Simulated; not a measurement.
Two isomers of C2H9BSSi: A = `CBC[SiH2]S`, B = `B[Si](C)(C)S`.

Program: an electronic-structure code. Geometries: PBE0-D4/def2-TZVP. ΔE: electronic, gas phase. CBS: MP2 limit from def2 TZ/QZ plus the TZ coupled-cluster correction, frozen cores. DFT in def2-TZVPP. One conformer a species, not always the lowest. Close contacts that the SMILES don't draw, and that count in the energies: S···B 2.08 Å in `B[Si](C)(C)S`.

(1) Which is lower in electronic energy at CCSD(T)/CBS, and by how much? (An estimate is asked.)

(2) Give E(B) − E(A) in kcal/mol with r2SCAN-D4, PBE0-D4, CCSD(T)/def2-SVP, BLYP-D4, CCSD/def2-TZVPP, B2PLYP, CCSD(T)/def2-TZVPP. (An estimate is asked.)

(3) Does the order hold for the free energy at 298.15 K (harmonic terms from PBE0-D4)? (An estimate is asked.)

Largest T1 diagnostic: 0.011.

## Answers

(1) The program gave: A, by 6.6 kcal/mol.

(2) The calculation gave: r2SCAN-D4 3.8, PBE0-D4 3.0, CCSD(T)/def2-SVP 8.6, BLYP-D4 5.5, CCSD/def2-TZVPP 8.6, B2PLYP 7.2, CCSD(T)/def2-TZVPP 6.6. None reverses the order clearly.

(3) The calculation gave: Yes: G(B) − G(A) = +9.6 kcal/mol, for one conformer each. Modes under 60 cm⁻¹, often nearly free rotors, make the harmonic entropy too high.

Leaving LDA and LC-ωPBE aside and taking each functional with its dispersion term where it has one, the values, not all of them listed here, spread over 10.0 kcal/mol, from PBE-D4 to BHLYP-D4. LDA lies −2.2 kcal/mol from PBE without D4. At CCSD(T), def2-SVP lies +2.0 kcal/mol from the extrapolated value and def2-TZVPP −0.1 kcal/mol.

Wall-clock times of runs on species here (14 atoms): BLYP-D4/def2-TZVPP single point (2 runs), 3.3 to 4.3 s each; BHLYP-D4/def2-TZVPP single point (2 runs), 5.5 s each; CCSD(T)/def2-SVP single point (2 runs), 9 to 9.5 s each; CCSD(T)/def2-TZVPP single point (2 runs), 16 to 17 min each. They ran on 4 threads of Arm Neoverse V1 or Arm Neoverse V2. The hosts were shared with other jobs. The program was a development build.
